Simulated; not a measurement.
Basis-set extrapolation for `C=C[Si@@H](OC)O[Si@H](F)OC` (PBE0-D4/def2-TZVP geometry, frozen core). Multiplicity 1, RHF reference.

|  | def2-TZVPP | def2-QZVPP |
| --- | --- | --- |
| HF | -1060.262215 | -1060.304920 |
| MP2 correlation | -1.850223 | -1.993871 |
| CCSD(T) correlation | -1.985990 | not run |

Energies in hartree. Use E(X) = E(∞) + A·exp(−7.88·√X) for Hartree–Fock and E(X) = E(∞) + B·X^(−2.97) for correlation, with X = 3 and 4, and add CCSD(T) minus MP2 of the smaller set to the MP2 limit.

Task: What is the CCSD(T) energy at the basis-set limit?

Result: HF limit: -1060.304920 + (-0.042705) × 0.13774 = -1060.31080. MP2 limit: -1.993871 + (-0.143648) × 0.74074 = -2.10028. Higher-order term: -1.985990 − (-1.850223) = -0.13577. Total: -1062.54685 hartree, 8.13 eV below CCSD(T)/def2-TZVPP.

Wall-clock times of runs on this molecule (21 atoms): PBE0-D4/def2-QZVPP single point, 17 s; PBE0-D4/def2-TZVP relaxation, 1.7 min. They ran on one NVIDIA H100 GPU, with 4 threads (processor not recorded). Some GPUs were shared, and the program was a development build.
